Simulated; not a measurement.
Effect of the nuclear size on neutral meitnerium, [Rn] 5f14 6d7 7s2. All-electron calculation, Dirac Kohn-Sham, BLYP, spin-unpolarised, spherical densities, finite nucleus; open shells fill j = l - 1/2 first; Fermi nuclear charge, rms radius 6.02 fm. Program: a radial shooting solver on a logarithmic mesh with Libxc functionals. The rms radius is varied about that value; shifts are against it.

rms radius (fm)  total energy shift (eV)  density at nucleus (e/bohr^3)  1s1/2 shift (meV)  2s1/2 shift (meV)  6s1/2 shift (meV)  6p1/2 shift (meV)  7s1/2 shift (meV)  6d5/2 shift (meV)  7p1/2 (empty) shift (meV)
4.9902                              -636                      3.146e+07            -230000             -47300               -214              -21.3              -19.7               8.66                       1.37
5.6343                              -240                      2.833e+07             -86800             -17800              -80.8              -8.09              -7.43               3.27                      0.515
6.0196                                 0                      2.675e+07              0.000              0.000              0.000              0.000              0.000              0.000                      0.000
6.3085                               182                      2.569e+07              65600              13500               61.0               6.14               5.61              -2.47                     -0.388
6.8924                               552                       2.38e+07             200000              40900                185               18.7               17.0              -7.51                      -1.18

Slopes of the eigenvalues against <r^2> in GHz/fm^2, as finite differences over the two radii next to the reference (eigenvalue slopes, not the field-shift constants of lines): 1s1/2 4580000, 2s1/2 940000, 6s1/2 4260, 6p1/2 428, 7s1/2 392, 6d5/2 -172, 7p1/2 (empty) -27.1.

Cost: 5 timed runs behind this took 0.22 s of wall time each, on one thread (processor not recorded).
